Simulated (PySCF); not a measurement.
# Dipole moment and polarisability of trans-Si(OMe2)2Cl4

trans-Si(OMe2)2Cl4, C₄H₁₂Cl₄O₂Si.
Cartesian coordinates in Å at the PBE0-D3(BJ)/def2-SVP level; atoms count from 1:
```
atom  x, y, z in Å
Si1   -0.0122   -0.0670    0.0026
O2     0.2264   -0.1026    1.9618
C3    -0.4250    0.8268    2.8287
C4     1.3101   -0.7910    2.5866
H5    -1.2885    1.2301    2.2929
H6     0.2699    1.6362    3.0959
H7    -0.7572    0.2841    3.7255
H8     2.1277   -0.0866    2.7977
H9     0.9357   -1.2463    3.5148
H10    1.6482   -1.5696    1.8973
O11   -0.2561   -0.0775   -1.9552
C12    0.3625    0.8745   -2.8200
C13   -1.2666   -0.8512   -2.6012
H14    1.1473    1.3800   -2.2514
H15   -0.3877    1.6022   -3.1632
H16    0.8011    0.3354   -3.6724
H17   -2.1094   -0.2009   -2.8776
H18   -0.8256   -1.3193   -3.4933
H19   -1.5959   -1.6208   -1.8981
Cl20   2.1308    0.0173   -0.2850
Cl21  -2.1552   -0.1345    0.2897
Cl22  -0.0848    2.0980    0.0213
Cl23   0.0617   -2.2277   -0.0194
```

Level: wB97X-D/def2-SVPD (PySCF), static field, nuclei fixed, core orbitals frozen in the response. The polarisability tensor in these axes (au):

```
x   134.78  -0.06   2.12
y    -0.06 134.14   0.16
z     2.12   0.16 143.91
```

Question: What are the eigenvalues, a third of the trace, and Δα (Δα² = ½Σ(αi − αj)² over the three pairs)?

Answer: Principal values 134.10, 134.35 and 144.38 au; mean 137.61 au = 20.39 Å³ = 22.69 × 10⁻⁴⁰ C²·m²/J; Δα = 10.16 au (7 % of the mean).

Question: What is the dipole moment, and where does it point?

Answer: (0.03, 0.31, 0.00) D, 0.32 D in size, pointing from the negative to the positive side. Measured along this direction, the outermost atoms are Cl23 at the negative end and Cl22 at the positive end.

Question: What would n − 1 = 2πNα be for an ideal gas of these molecules at 400 K and 1 atm, electronic part alone?

Answer: N = p/kT = 1.8347 × 10¹⁹ cm⁻³, so n − 1 = 2π × N × 20.39 × 10⁻²⁴ cm³ = 2351 × 10⁻⁶ at long wavelengths.

Question: Traceless (Buckingham) quadrupole moment about the centre of nuclear charge: eigenvalues?

Answer: -18.79, -18.60, 37.39 D·Å. The values depend on the origin, since the dipole doesn't vanish. The electronic extent ⟨r²⟩ about the same centre is 2855 bohr², a root-mean-square distance of 2.44 Å for the 134 electrons.

Question: Rayleigh depolarisation ratio (linearly polarised light, static tensor)?

Answer: ρ = 3Δα²/(45ᾱ² + 4Δα²) = 309.9/(852146 + 413.1) = 0.000363.

Question: Find the Langevin capture rate constant for H3+ (3.023 u) meeting this molecule (259.936 u), k = 2.342 × 10⁻⁹ cm³/s × √(α in Å³ / reduced mass in u).

Answer: The reduced mass is 2.99 u, so k = 6.12 × 10⁻⁹ cm³/s. The formula leaves out the permanent dipole, which adds to the capture rate.

Geometry: PBE0-D3(BJ)/def2-SVP; no solvent, vibrations or thermal averaging.

The TDDFT wB97X-D/def2-SVPD run behind this (23 atoms in its input) needed 2.4 min (wall time) on 2 threads of Intel Xeon Platinum 8259CL, with a peak memory of 2.4 GiB. The host was shared with other jobs.
